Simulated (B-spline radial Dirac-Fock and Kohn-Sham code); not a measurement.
The computed values come from an atomic code on a B-spline grid: Dirac-Fock ΔSCF + Breit + QED. Free atoms and ions in their tabulated ground configurations, energies from the vacuum level.

Q: Order these levels by binding energy, lowest first.
A. Cm⁷⁺ 3d5/2
B. Bk 3d3/2
C. Ds⁵⁺ 3p3/2
D. At 3p1/2
E. Cd⁷⁺ 2p1/2
F. Ru⁶⁺ 2p3/2

A: F (2947.7 eV), E (3866.7 eV), D (4008.6 eV), A (4119.6 eV), B (4359.1 eV), C (7119.5 eV).
